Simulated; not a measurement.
Neutral radon, configuration [Hg] 6p5 7p1 (not the ground configuration). Calculated with a radial shooting solver on a logarithmic mesh with Libxc functionals: Dirac Kohn-Sham, PBE, spin-unpolarised, spherical densities, point nucleus; open shells fill j = l - 1/2 first.

Unscreened Slater integrals over Kohn-Sham orbitals (eV). Large and small components are both included. Empty in this configuration: 7p3/2.

| integral | value |
|---|---|
| F0(7p1/2,7p1/2) | 3.1728 |
| F0(7p1/2,6p3/2) | 4.0208 |
| G2(7p1/2,6p3/2) | 0.16943 |
| F0(7p1/2,6p1/2) | 4.0507 |
| G0(7p1/2,6p1/2) | 0.11136 |
| F0(7p1/2,6s1/2) | 4.0830 |
| G1(7p1/2,6s1/2) | 0.17994 |
| F0(7p1/2,7p3/2) | 3.0214 |
| G2(7p1/2,7p3/2) | 1.6192 |
| F0(6p3/2,6p3/2) | 9.9914 |
| F2(6p3/2,6p3/2) | 5.4054 |
| F0(6p3/2,6p1/2) | 10.593 |
| G2(6p3/2,6p1/2) | 5.5057 |
| F0(6p3/2,6s1/2) | 11.221 |
| G1(6p3/2,6s1/2) | 6.5429 |
| F0(6p3/2,7p3/2) | 3.6708 |
| F2(6p3/2,7p3/2) | 0.64499 |
| G0(6p3/2,7p3/2) | 0.11066 |
| G2(6p3/2,7p3/2) | 0.14534 |
| F0(6p1/2,6p1/2) | 11.360 |
| F0(6p1/2,6s1/2) | 12.190 |
| G1(6p1/2,6s1/2) | 8.1842 |
| F0(6p1/2,7p3/2) | 3.6966 |
| G2(6p1/2,7p3/2) | 0.15155 |
| F0(6s1/2,6s1/2) | 13.285 |
| F0(6s1/2,7p3/2) | 3.7243 |
| G1(6s1/2,7p3/2) | 0.19896 |
| F0(7p3/2,7p3/2) | 2.8974 |
| F2(7p3/2,7p3/2) | 1.6009 |

Timing: the run behind this took 0.17 s on one thread (processor not recorded).
